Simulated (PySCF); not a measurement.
Compound: C4H12NOPSi.
Numbering: `[CH2:1]=[CH:2][P@@:3]([CH3:4])([CH2:5][OH:6])=[N:7][SiH3:8]` (hydrogens: H9, H10 on C1; H11 on C2; H12, H13, H14 on C4; H15, H16 on C5; H17 on O6; H18, H19, H20 on Si8)

The same species was optimised twice, with GFN2-xTB and with PBE0-D3(BJ)/def2-SVP (PySCF), and the same property calculations (PySCF, gas phase) were run on both structures.

| coordinate | GFN2-xTB | PBE0-D3(BJ)/def2-SVP | change |
| --- | --- | --- | --- |
| P3–C4 (Å) | 1.838 | 1.815 | -0.023 |
| N7–Si8 (Å) | 1.720 | 1.705 | -0.015 |
| C1=C2 (Å) | 1.323 | 1.335 | +0.012 |
| C2–P3 (Å) | 1.814 | 1.804 | -0.010 |
| P3–C5 (Å) | 1.849 | 1.842 | -0.007 |
| C5–O6 (Å) | 1.393 | 1.387 | -0.006 |
| P3=N7 (Å) | 1.569 | 1.572 | +0.003 |
| P3–N7–Si8 (°) | 128.4 | 136.2 | +7.8 |
| C2–P3–C5 (°) | 105.8 | 107.3 | +1.5 |
| C4–P3–N7 (°) | 116.7 | 115.7 | -1.0 |
| P3–C5–O6 (°) | 107.6 | 106.6 | -1.0 |
| C5–P3–N7 (°) | 103.8 | 103.2 | -0.6 |
| C1–C2–P3 (°) | 125.4 | 125.9 | +0.5 |
| C4–P3–C5 (°) | 105.9 | 106.4 | +0.5 |
| C2–P3–N7 (°) | 116.2 | 116.0 | -0.2 |
| C1–C2–P3–C4 (°) | 21 | 0 | -21 |
| C2–P3–C5–O6 (°) | 162 | 162 | 0 |

Rotational constants: A = 1414, B = 1246, C = 837.5 MHz (GFN2-xTB) against A = 1446, B = 1191, C = 819.3 MHz (PBE0-D3(BJ)/def2-SVP). Point groups within 0.08 Å: C1 and C1.

On the GFN2-xTB structure: HOMO (eV) -6.81 [PBE0/pcSseg-1]; LUMO (eV) -1.12 [PBE0/pcSseg-1]; dipole (D) 4.40 [PBE0/pcSseg-1]; GIAO shielding of C1 (ppm) 48.8 [PBE0/pcSseg-1]; GIAO shielding of C2 (ppm) 44.3 [PBE0/pcSseg-1]; GIAO shielding of P3 (ppm) 322.6 [PBE0/pcSseg-1]; GIAO shielding of C4 (ppm) 175.0 [PBE0/pcSseg-1]; GIAO shielding of C5 (ppm) 122.6 [PBE0/pcSseg-1]; GIAO shielding of O6 (ppm) 339.1 [PBE0/pcSseg-1]; GIAO shielding of N7 (ppm) 231.2 [PBE0/pcSseg-1]; GIAO shielding of Si8 (ppm) 415.6 [PBE0/pcSseg-1].

Question: What do these properties become on the PBE0-D3(BJ)/def2-SVP structure?

Answer: 
```json
{"property": "HOMO (eV)", "level": "PBE0/pcSseg-1", "on GFN2-xTB": "-6.81", "on PBE0-D3(BJ)/def2-SVP": "-6.85", "change": "-0.04"}
{"property": "LUMO (eV)", "level": "PBE0/pcSseg-1", "on GFN2-xTB": "-1.12", "on PBE0-D3(BJ)/def2-SVP": "-1.26", "change": "-0.14"}
{"property": "dipole (D)", "level": "PBE0/pcSseg-1", "on GFN2-xTB": "4.40", "on PBE0-D3(BJ)/def2-SVP": "4.87", "change": "+0.47"}
{"property": "energy, GFN2-xTB geometry as zero (kcal/mol)", "level": "PBE0/pcSseg-1", "on GFN2-xTB": "0.0", "on PBE0-D3(BJ)/def2-SVP": "-2.4", "change": "-2.4"}
{"property": "GIAO shielding of C1 (ppm)", "level": "PBE0/pcSseg-1", "on GFN2-xTB": "48.8", "on PBE0-D3(BJ)/def2-SVP": "44.3", "change": "-4.5"}
{"property": "GIAO shielding of C2 (ppm)", "level": "PBE0/pcSseg-1", "on GFN2-xTB": "44.3", "on PBE0-D3(BJ)/def2-SVP": "40.7", "change": "-3.6"}
{"property": "GIAO shielding of P3 (ppm)", "level": "PBE0/pcSseg-1", "on GFN2-xTB": "322.6", "on PBE0-D3(BJ)/def2-SVP": "323.4", "change": "+0.8"}
{"property": "GIAO shielding of C4 (ppm)", "level": "PBE0/pcSseg-1", "on GFN2-xTB": "175.0", "on PBE0-D3(BJ)/def2-SVP": "174.7", "change": "-0.3"}
{"property": "GIAO shielding of C5 (ppm)", "level": "PBE0/pcSseg-1", "on GFN2-xTB": "122.6", "on PBE0-D3(BJ)/def2-SVP": "123.4", "change": "+0.8"}
{"property": "GIAO shielding of O6 (ppm)", "level": "PBE0/pcSseg-1", "on GFN2-xTB": "339.1", "on PBE0-D3(BJ)/def2-SVP": "336.6", "change": "-2.5"}
{"property": "GIAO shielding of N7 (ppm)", "level": "PBE0/pcSseg-1", "on GFN2-xTB": "231.2", "on PBE0-D3(BJ)/def2-SVP": "236.4", "change": "+5.2"}
{"property": "GIAO shielding of Si8 (ppm)", "level": "PBE0/pcSseg-1", "on GFN2-xTB": "415.6", "on PBE0-D3(BJ)/def2-SVP": "420.5", "change": "+4.9"}
```

The heavy atoms differ by 0.134 Å rms after alignment. Among bonds between heavy atoms P3–C4 changes most (-0.023 Å). Changes are differences of the printed values. Neither structure is proved a minimum here.

The values belong to the conformer `[CH2:1]=[CH:2][P@@:3]([CH3:4])([CH2:5][OH:6])=[N:7][SiH3:8]`: C1–C2–P3–C4 0°, C2–P3–C5–O6 162°, H–O6–C5–P3 -35°.

Wall times with 20 atoms in the input: PBE0/pcSseg-1 NMR shielding (2 runs), 31 to 40 s each; PBE0-D3(BJ)/def2-SVP geometry optimisation, 1.8 min. They ran on one thread of Arm Neoverse V1 or Intel Xeon 6975P-C. This isn't a like-for-like benchmark. The hosts were shared with other jobs, which can slow a run.
